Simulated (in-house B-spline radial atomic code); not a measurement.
Ionisation energies along the 65-electron series, configuration [Kr] 4d10 4f14 5s2 5p3, as differences of self-consistent energies. NIST's values go from ground level to ground level; the uncertainty of those that are theory runs from under 0.1 % in few-electron ions to several per cent in heavy many-electron ones. Computed with an all-electron radial atomic-structure program (B-spline basis): non-relativistic Hartree-Fock, average of the configuration, point nuclei.

For ions that NIST doesn't list, the configuration is carried over from the isoelectronic series.

This level leaves out relativity, spin-orbit splitting included, which matters for heavy ions.

```
  ion     configuration after  ionisation energy (eV)  IE/(q+1)² (eV)  -ε less Coulomb ΔSCF (eV)
Rg46+  [Kr] 4d10 4f14 5s2 5p2                  1864.7         0.84415                    0.42393
Cn47+  [Kr] 4d10 4f14 5s2 5p2                  1931.7          0.8384                    0.42462
Fl49+  [Kr] 4d10 4f14 5s2 5p2                       ?               ?                          ?
Mc50+  [Kr] 4d10 4f14 5s2 5p2                  2139.1         0.82241                     0.4267
Lv51+  [Kr] 4d10 4f14 5s2 5p2                       ?               ?                          ?
Ts52+  [Kr] 4d10 4f14 5s2 5p2                  2282.9          0.8127                    0.42808
Og53+  [Kr] 4d10 4f14 5s2 5p2                  2356.4         0.80809                    0.42877
```

Question: Fill in the row of Fl49+.

Answer: ionisation energy (eV): 2068.8; IE/(q+1)² (eV): 0.82754; -ε less Coulomb ΔSCF (eV): 0.42601.

Question: Fill in the row of Lv51+.

Answer: ionisation energy (eV): 2210.4; IE/(q+1)² (eV): 0.81746; -ε less Coulomb ΔSCF (eV): 0.42739.

Time and hardware: 14 timed runs behind this needed 0.06 to 0.23 s of wall time each (median 0.08 s), on one thread (processor not recorded).
